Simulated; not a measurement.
Pa3+, configuration [Rn] 5f1 7d1 (not the ground configuration). All-electron calculation, scalar-relativistic Kohn-Sham, PBEsol, spin-polarised, spherical densities, finite nucleus; open shells are filled with parallel spins first (spin-orbit coupling, left out, can overturn this in heavy ions); Fermi nuclear charge, rms radius 5.6995 fm. Program: a radial shooting solver on a logarithmic mesh with Libxc functionals.

X-ray form factor f0, the Fourier transform of the density (f0(0) = 88):

| sin(theta)/lambda (1/angstrom) | f0 (electrons) |
|---|---|
| 0.05 | 86.690 |
| 0.1 | 83.734 |
| 0.15 | 80.158 |
| 0.2 | 76.116 |
| 0.25 | 71.872 |
| 0.3 | 67.795 |
| 0.4 | 60.699 |
| 0.5 | 54.815 |
| 0.6 | 49.724 |
| 0.8 | 41.295 |
| 1 | 34.859 |
| 1.25 | 28.692 |
| 1.5 | 23.825 |
| 2 | 17.324 |

Run time: the run behind this took 0.45 s on one thread (processor not recorded).
